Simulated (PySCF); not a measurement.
Electrostatic solvation of a mixed set.

Level: B3LYP/def2-SVPD in PySCF, non-relativistic, each on one gas-phase PBE0-D3(BJ)/def2-SVP geometry that isn't relaxed in the solvent. The solvent is an IEF-PCM continuum (cavity from Bondi-type radii × 1.2). Specific hydrogen bonds and non-electrostatic terms are outside this model.

Task: Order them by E(solvent) − E(gas) in tetrahydrofuran (ε = 7.426), most negative first (kcal/mol).
A. `C(=S)=NC` (methylisothiocyanate)
B. `[O:1]=[CH:2][O:3][CH2:4][CH:5]([F:6])[F:7]` with O1–C2–O3–C4 -2°, C2–O3–C4–C5 84°, O3–C4–C5–F6 178°
C. 2-cyclobutene-1-one (`O=C1C=CC1`)

Result: B (-5.4), C (-4.7), A (-3.7).

```
    SMILES  charge  ΔE (kcal/mol)  polarisation term (kcal/mol)  HOMO shift (eV)  dipole gas (D)  dipole solvent (D)  atoms  lowest singlet, gas (eV)  lowest singlet, solvent (eV)
O=COCC(F)F       0           -5.4                          -5.9            +0.14            1.61                1.91     11                      5.86                          5.96
 O=C1C=CC1       0           -4.7                          -5.6            -0.09            3.57                4.57      9                      3.85                          4.03
    CN=C=S       0           -3.7                          -4.7            -0.16            3.96                5.31      7                      5.20                          5.31
```

The polarisation term is half the interaction of the solute with the induced surface charges. Singlets are vertical TDDFT energies (frozen core, non-equilibrium response), the lowest in each medium.

Timing: 6 timed runs behind this (TDDFT B3LYP/def2-SVPD; inputs of 7 to 11 atoms) took 7.6 to 75 s of wall time each (median 28 s), on one thread of Arm Neoverse V1 or Intel Xeon Platinum 8375C (where recorded). Some hosts were shared with other jobs.
